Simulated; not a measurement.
Values are calculated unless marked as measured or tabulated.
Valence configurations of Th II (all share [Rn]). Code: a radial shooting solver on a logarithmic mesh with Libxc functionals. Model: scalar-relativistic Kohn-Sham, r2SCAN, spin-polarised, spherical densities, finite nucleus; open shells are filled with parallel spins first (spin-orbit coupling, left out, can overturn this in heavy ions); meta-GGA in the generalised Kohn-Sham scheme; Fermi nuclear charge, rms radius 5.7848 fm. Energies are relative to 6d1 7s2; eigenvalues in eV for spin up.

valence          E (eV)  moment (Bohr magnetons)   e(5f)    e(6d)   e(7p)    e(7s)
6d1 7s2           0.000                        1       -   -9.785       -  -10.356
6d1.5 7s1.5      -0.141                        2       -   -9.570       -  -10.353
5f1 6d1 7s1      -0.365                        3  -7.022   -8.143       -   -9.579
6d3               0.063                        3       -   -8.375       -        -
5f1 7s2          -0.468                        1  -8.198        -       -   -9.624
7s2 7p1           3.981                        1       -        -  -7.229  -11.667
5f2 6d1           2.859                        3  -4.067   -6.488       -        -
5f1 6d1.5 7s0.5   0.303                        3  -6.455   -7.761       -   -9.014
6d1 7s1 7p1       2.981                        3       -  -10.849  -6.981  -11.561
6d2 7s1          -0.787                        3       -   -9.276       -  -10.229

NIST lists [Rn] 6d1 7s2 as the ground configuration; this level of theory puts 6d2 7s1 lower, by 0.787 eV. The energies are those of spherical high-spin densities, not of single terms.

Time and hardware: 10 timed runs behind this took 0.36 to 0.42 s of wall time each (median 0.4 s), on one thread (processor not recorded).
